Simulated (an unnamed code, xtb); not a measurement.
System: CH4Al (charge 0, doublet). SMILES: [CH3][AlH]

Atoms: Al1, C2, H3, H4, H5, H6. Bonds: Al1-C2, Al1-H6, C2-H3, C2-H4, C2-H5.

Optimised bond lengths (Å) and angles (degrees) at several levels: GFN-FF with xtb; GFN1-xTB with xtb; GFN2-xTB with xtb; SVWN5/def2-TZVP with the unnamed code; PBE/def2-TZVP with the unnamed code; B3LYP-D3(BJ)/def2-TZVP with the unnamed code; PBE0/def2-TZVP with the unnamed code.

```json
[
 {"coordinate": "Al1-C2", "GFN-FF": "1.949", "GFN1-xTB": "2.115", "GFN2-xTB": "2.008", "SVWN5/def2-TZVP": "1.950", "PBE/def2-TZVP": "1.979", "B3LYP-D3(BJ)/def2-TZVP": "1.973", "PBE0/def2-TZVP": "1.965"},
 {"coordinate": "Al1-H6", "GFN-FF": "1.598", "GFN1-xTB": "1.750", "GFN2-xTB": "1.593", "SVWN5/def2-TZVP": "1.621", "PBE/def2-TZVP": "1.622", "B3LYP-D3(BJ)/def2-TZVP": "1.607", "PBE0/def2-TZVP": "1.609"},
 {"coordinate": "C2-H3", "GFN-FF": "1.088", "GFN1-xTB": "1.098", "GFN2-xTB": "1.097", "SVWN5/def2-TZVP": "1.105", "PBE/def2-TZVP": "1.103", "B3LYP-D3(BJ)/def2-TZVP": "1.096", "PBE0/def2-TZVP": "1.096"},
 {"coordinate": "C2-H5", "GFN-FF": "1.088", "GFN1-xTB": "1.092", "GFN2-xTB": "1.098", "SVWN5/def2-TZVP": "1.099", "PBE/def2-TZVP": "1.098", "B3LYP-D3(BJ)/def2-TZVP": "1.090", "PBE0/def2-TZVP": "1.091"},
 {"coordinate": "C2-Al1-H6", "GFN-FF": "179.8", "GFN1-xTB": "107.5", "GFN2-xTB": "122.9", "SVWN5/def2-TZVP": "116.7", "PBE/def2-TZVP": "117.3", "B3LYP-D3(BJ)/def2-TZVP": "117.2", "PBE0/def2-TZVP": "117.6"},
 {"coordinate": "Al1-C2-H3", "GFN-FF": "110.6", "GFN1-xTB": "102.9", "GFN2-xTB": "112.2", "SVWN5/def2-TZVP": "108.8", "PBE/def2-TZVP": "109.2", "B3LYP-D3(BJ)/def2-TZVP": "109.2", "PBE0/def2-TZVP": "109.3"},
 {"coordinate": "Al1-C2-H5", "GFN-FF": "110.6", "GFN1-xTB": "123.1", "GFN2-xTB": "111.4", "SVWN5/def2-TZVP": "114.9", "PBE/def2-TZVP": "114.4", "B3LYP-D3(BJ)/def2-TZVP": "114.4", "PBE0/def2-TZVP": "114.3"},
 {"coordinate": "H3-C2-H4", "GFN-FF": "108.3", "GFN1-xTB": "108.7", "GFN2-xTB": "106.6", "SVWN5/def2-TZVP": "106.9", "PBE/def2-TZVP": "107.0", "B3LYP-D3(BJ)/def2-TZVP": "107.0", "PBE0/def2-TZVP": "106.9"},
 {"coordinate": "H3-C2-H5", "GFN-FF": "108.3", "GFN1-xTB": "109.2", "GFN2-xTB": "106.5", "SVWN5/def2-TZVP": "108.5", "PBE/def2-TZVP": "108.4", "B3LYP-D3(BJ)/def2-TZVP": "108.3", "PBE0/def2-TZVP": "108.3"}
]
```
